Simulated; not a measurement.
The numbers below are computed, except where a source is named.
Polarisability of the radon ion Rn8+, [Xe] 4f14 5d10, at imaginary frequency. Level of theory: non-relativistic Kohn-Sham, LDA (Slater exchange, Perdew-Wang correlation), spin-polarised, spherical densities, point nucleus; relativity is left out, which matters for an element this heavy (a radial shooting solver on a logarithmic mesh with Libxc functionals). Response by self-consistent Sternheimer equations with the Hartree and adiabatic LDA kernel.

w (hartree),alpha1(iw) (bohr^3),alpha2(iw) (bohr^5)
0.00266,1.434,2.005
0.0143,1.434,2.005
0.0360,1.434,2.005
0.0697,1.433,2.004
0.118,1.432,2.001
0.186,1.429,1.996
0.280,1.422,1.986
0.413,1.409,1.964
0.605,1.382,1.921
0.892,1.327,1.837
1.35,1.215,1.683
2.12,1.002,1.420
3.59,0.6647,1.018
6.94,0.3034,0.5082
17.5,0.08263,0.1207

Static values: alpha1 = 1.434 bohr^3 (0.2125 angstrom^3; uncoupled 2.174), alpha2 = 2.005 bohr^5, alpha3 = 4.433 bohr^7. C6 = 5.252, C8 = 37.95, triple-dipole C9 = 5.443 atomic units. One-pole (London) frequency 4 C6 / (3 alpha1^2) = 3.407 hartree, against 5.470 for minus the highest occupied eigenvalue. The dipole shielding factor is 0.907, as the force sum rule N/Z = 0.907 demands.

Timing: the run behind this needed 1.8 s of wall time on one thread (processor not recorded).
